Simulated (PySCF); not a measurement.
## C₆ coefficients of unlike pairs at r2SCANh

Calculated with PySCF 2.14 from the dipole response of each species, C₆(A,B) = (3/π) ∫ α_A(iu) α_B(iu) du, in atomic units, from isotropic polarisabilities. For ions this is the dispersion term alone; charge-induced terms of lower order in 1/R come first.

| species | configuration | basis | relativity | α (bohr³) | C₆ (like pair) |
| --- | --- | --- | --- | --- | --- |
| Ar²⁺ | [Ne] 3s2 3p4 (3P) | aug-cc-pVDZ-DK (5s4p2d) | spin-free X2C | 4.727 | 17.20 |
| At²⁺ | [Xe] 4f14 5d10 6s2 6p3 (4S) | aug-cc-pVQZ-PP with one added diffuse shell each of s, p, d, f, g type with ECP60MDF (8s8p6d4f3g) | core potential | 15.80 | 131.9 |
| K | [Ar] 4s1 (2S) | dyall-acv3z (25s18p7d3f) | none | 314.4 | 4459 |
| Ir³⁺ | [Xe] 4f14 5d6 (5D) | def2-QZVPPD with the def2 core potential (60 electrons) (7s5p4d4f2g) | core potential | 6.644 | 37.71 |

Q: Estimate C₆ for Ir³⁺ with Ar²⁺.

A: The integral gives 25.30. The combination rule 2 C_A C_B / (C_A α_B/α_A + C_B α_A/α_B) gives 25.43 and the geometric mean 25.47.

No spin-orbit coupling is included, so At²⁺, close to jj coupling, stand for model states.

The other pairs:

| pair | C₆ |
| --- | --- |
| Ir³⁺, K | 199.2 |
| At²⁺, Ar²⁺ | 47.07 |
| K, At²⁺ | 446.5 |
| K, Ar²⁺ | 140.7 |
| Ir³⁺, At²⁺ | 68.83 |
